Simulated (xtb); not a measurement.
OSi, charge +1, doublet, at a GFN2-xTB geometry (a state made from the parent by changing its charge; the spin is typed, not shown lowest), atoms displaced at random by about 0.06 Å a coordinate; GFN2-xTB run with xtb.

Starting point, a job that works:

Input for xtb:
```
$ xtb mol.xyz --gfn 2 --chrg 1 --uhf 1 --opt --json

# file mol.xyz
2

Si    -0.05616892    -0.06011489    -0.56445436
O      0.03646083     0.11188622     0.96471851
```

It converges to -5.23507 Eh.

Edit:
```diff
-$ xtb mol.xyz --gfn 2 --chrg 1 --uhf 1 --opt --json
+$ xtb mol.xyz --gfn 2 --chrg 1 --uhf 1 --opt --gnf2 --json
```

Question: What happens when this is run?

Answer: An option is misspelt. The program ignores the option; the run is otherwise unchanged.

Edit:
```diff
-$ xtb mol.xyz --gfn 2 --chrg 1 --uhf 1 --opt --json
+$ xtb mol.xyz --gfn 3 --chrg 1 --uhf 1 --opt --json
```

Question: What happens when this is run?

Answer: --gfn 3 names no method. The program accepts it and gives the same energy as the correct input, -5.23507 Eh, so here the slip does no harm.

Edit:
```diff
-$ xtb mol.xyz --gfn 2 --chrg 1 --uhf 1 --opt --json
+$ xtb mol.xyz --gfn 2 --chrg 1 --uhf 1 --opt --cycles 2 --json
```

Question: What happens when this is run?

Answer: --cycles 2 stops the optimiser early. The run doesn't converge: `*** FAILED TO CONVERGE GEOMETRY OPTIMIZATION IN 2 ITERATIONS ***`.
